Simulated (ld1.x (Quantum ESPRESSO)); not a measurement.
## Which change was made? (At, TM)

At, norm-conserving Troullier–Martins (Kleinman–Bylander form), made with ld1.x (Quantum ESPRESSO) 7.5 (LDA (PZ), scalar-relativistic). Core [Xe] 4f14, reference 5d10 6s1.5 6p5.5. Waves: 6p (bound): rc 1.90 bohr; 5d (bound): rc 1.80 bohr; 6s (bound): rc 1.50 bohr. Local part: the s channel. Core correction: a·sin(br)/r model core, default radius (core density twice the valence density).

Cutoffs, loose and tight: the cutoffs (Ry, on a coarse ladder) from which the occupation-weighted sum of valence levels, in a spherical-Bessel basis at the reference potential, stays within 10 and 1 mRy of its value at 400 Ry. They do not see the model core or the augmentation charge, which bear on the density cutoff. Test errors are all-electron minus pseudo excitation energies from the reference, over the configurations 5d10 6s2 6p5; 5d10 6s2 6p4; 5d10 6s2 6p3; 5d10 6s2 6p1; 5d10 6s1 6p5; 5d9 6s2 6p5; 5d10 6s2 6p5.3 (two spin-polarised tests are not counted in the largest error); variants that change the core or the reference have their own tests.

The base gives: outcome: generated; cutoff, loose: 70 Ry; cutoff, tight: 120 Ry; bound ghosts: none; largest test error (meV): -137.

Problem. After one change the result is: outcome: generated; cutoff, loose: 140 Ry; cutoff, tight: 200 Ry; bound ghosts: p; largest test error (meV): -86. Which change was it?
A. wave 6s (bound): rc 1.50 bohr becomes 6s (bound): rc 1.32 bohr
B. wave 6p (bound): rc 1.90 bohr becomes 6p (bound): rc 1.50 bohr
C. local potential the d channel

Solution. B. The others give: wave 6s (bound): rc 1.50 bohr becomes 6s (bound): rc 1.32 bohr → outcome: generated; cutoff, loose: 110 Ry; cutoff, tight: 200 Ry; bound ghosts: none; largest test error (meV): -43 | local potential the d channel → outcome: generated; cutoff, loose: 70 Ry; cutoff, tight: 120 Ry; bound ghosts: s, p; largest test error (meV): -294.

Run times: 4 timed runs behind this took 1.7 to 2.7 s of wall time each, on one thread (processor not recorded).
